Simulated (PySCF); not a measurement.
From one molecule to another.

First species: C4H2F2O2.
Bonds: O1–C2 (double), C2–C3, C3–C4 (double), C4–O5, O5–C6, C6–F7, C6–F8, C2–C4. Hydrogens: H9 on C3; H10 on C6.

Second species: C3H13NOSi3.
SMILES: `CC(=O)[Si@H](N)C[SiH2][SiH3]`

Levels: PBE0/pcSseg-1 for dipole moment, HOMO energy, LUMO energy and HOMO–LUMO gap; GFN2-xTB for rotational constant A and rotational constant C. Geometries: GFN2-xTB. Each structure is a single optimised conformer of the isolated species, non-relativistic unless stated; the electronic structure was computed with PySCF and density fitting.

The conformers computed, where there is a choice (atom-mapped SMILES and torsion angles):
- `[O:1]=[c:2]1[cH:3][c:4]1[O:5][CH:6]([F:7])[F:8]`: C3–C4–O5–C6 180°, C4–O5–C6–F7 121°
- `[CH3:1][C:2](=[O:3])[Si@H:4]([NH2:5])[CH2:6][SiH2:7][SiH3:8]`: C1–C2–Si4–N5 155°, C2–Si4–C6–Si7 179°, Si4–C6–Si7–Si8 -178°, H–N5–Si4–C2 31°, H–N5–Si4–C2 173°

Values for the first species:

- Dipole moment: 2.13 D
- HOMO energy: -7.60 eV
- LUMO energy: -0.90 eV
- HOMO–LUMO gap: 6.70 eV
- Rotational constant A: 4.456 GHz
- Rotational constant C: 1.061 GHz

Q: Estimate the same properties for the second species, and the change in each.

A: 
```tsv
property	first	second	second less first
dipole moment	2.13 D	1.78 D	-0.35 D
HOMO energy	-7.60 eV	-6.66 eV	+0.94 eV
LUMO energy	-0.90 eV	-0.93 eV	-0.03 eV
HOMO–LUMO gap	6.70 eV	5.73 eV	-0.97 eV
rotational constant A	4.456 GHz	2.496 GHz	-1.960 GHz
rotational constant C	1.061 GHz	0.397 GHz	-0.664 GHz
```

On the first: The dipole matches unit charges of opposite sign 0.44 Å apart (1 e·Å = 4.8032 D).

On the second: A dipole of 1.78 D is allowed in C1, and pure rotational transitions are dipole-allowed. In atomic units the dipole is 0.70 e·bohr (1 au = 2.5417 D). GFN2-xTB frequencies show an imaginary mode (28i cm⁻¹), so this geometry is no minimum at that level.

Run times: of two timed runs behind this (PBE0/pcSseg-1 NMR shielding; inputs of 10 to 21 atoms), the shorter took 14 s of wall time and the longer 2 min, on one thread of Intel Xeon at 2.5 GHz (where recorded). Some hosts were shared with other jobs, which can slow a run.
